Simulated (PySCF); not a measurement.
Rigid-rotor lines calculated for a species of formula C4H7BO (commonest isotopes; PBE0-D3(BJ)/def2-SVP geometry optimisation, gas phase (PySCF)), labelled J(Ka,Kc):

| transition | MHz |
| --- | --- |
| 2(1,2) ← 1(1,1) | 8659.7 |
| 1(1,1) ← 0(0,0) | 5775.2 |
| 1(0,1) ← 0(0,0) | 5030.0 |
| 2(1,1) ← 1(1,0) | 11460.3 |
| 2(0,2) ← 1(0,1) | 9177.2 |

(1) Find the rotational constants.

(2) What moments of inertia, asymmetry and inertial defect follow?

(3) Which dipole components do these lines need?

(4) Predict further lines from these constants: 4(1,3) ← 3(1,2); 3(1,2) ← 2(2,1); 2(1,1) ← 2(0,2); 2(0,2) ← 1(1,1); 3(3,1) ← 3(2,2); 3(1,2) ← 3(0,3); 2(2,0) ← 2(1,1); 3(3,0) ← 3(3,1); 4(4,1) ← 3(3,0); 3(3,0) ← 2(2,1); 4(2,2) ← 4(2,3); 4(2,3) ← 4(1,4); 4(2,3) ← 3(2,2); 3(1,3) ← 2(1,2); 3(3,1) ← 2(2,0); 4(0,4) ← 3(1,3).

(5) Which structure gave them?

Answers

(1) 1(0,1) ← 0(0,0) is B + C, 2(1,1) ← 1(1,0) is 3B + C and 2(1,2) ← 1(1,1) is B + 3C, so B − C is half the difference of the last two, 1400.3 MHz. 1(1,1) ← 0(0,0) is A + C. A = 3960.3, B = 3215.2, C = 1814.8 MHz.

(2) I = 505379 MHz·u·Å² over each constant: Ia = 127.61, Ib = 157.19, Ic = 278.47 u·Å²; κ = (2B − A − C)/(A − C) = 0.305 (asymmetric top); Δ = Ic − Ia − Ib = -6.33 u·Å².

(3) μa and μb (a-type: ΔKa even, ΔKc odd; b-type: both odd). The calculation gives |μa| = 0.30 D, |μb| = 1.37 D, |μc| = 0.02 D.

(4) 
| transition | MHz | type | branch |
| --- | --- | --- | --- |
| 3(3,0) ← 3(3,1) | 438 | a | Q |
| 2(2,0) ← 2(1,1) | 3118 | b | Q |
| 2(1,1) ← 2(0,2) | 4429 | b | Q |
| 4(2,2) ← 4(2,3) | 6920 | a | Q |
| 3(3,1) ← 3(2,2) | 7680 | b | Q |
| 3(1,2) ← 3(0,3) | 8010 | b | Q |
| 2(0,2) ← 1(1,1) | 8432 | b | R |
| 4(2,3) ← 4(1,4) | 12116 | b | Q |
| 3(1,3) ← 2(1,2) | 12536 | a | R |
| 3(1,2) ← 2(2,1) | 14064 | b | R |
| 4(0,4) ← 3(1,3) | 16229 | b | R |
| 4(2,3) ← 3(2,2) | 19362 | a | R |
| 4(1,3) ← 3(1,2) | 20085 | a | R |
| 3(3,1) ← 2(2,0) | 21887 | b | R |
| 3(3,0) ← 2(2,1) | 23208 | b | R |
| 4(4,1) ← 3(3,0) | 30105 | b | R |

(5) `C#CB(C)OC`. Three constants can't fix a structure by themselves; this is the one that was computed:
```xyz
13
C4H7BO angstrom
C      0.336    2.440    0.273
C     -0.090    1.312    0.102
B     -0.679   -0.104   -0.115
C     -2.230   -0.315   -0.228
O      0.132   -1.181   -0.204
C      1.532   -1.147   -0.106
H      0.710    3.437    0.424
H     -2.494   -1.367   -0.405
H     -2.648    0.304   -1.039
H     -2.725    0.026    0.696
H      1.912   -0.125    0.047
H      1.969   -1.560   -1.029
H      1.850   -1.780    0.737
```

The values belong to one conformer with, in the numbering `[CH:1]#[C:2][B:3]([CH3:4])[O:5][CH3:6]`, C2–B3–O5–C6 0°. No frequency check. These are rigid-rotor constants of the computed structure; measured ground-state constants (B0) also hold zero-point vibration. A rigid rotor knows nothing of internal rotation, which can split or shift real lines. Quadrupole hyperfine structure (11B) is left out.

Timing: the PBE0-D3(BJ)/def2-SVP geometry optimisation behind this (13 atoms in its input) took 25 s (wall time) on one thread of Arm Neoverse V1, with a peak memory of 0.51 GiB. The host was shared with other jobs.
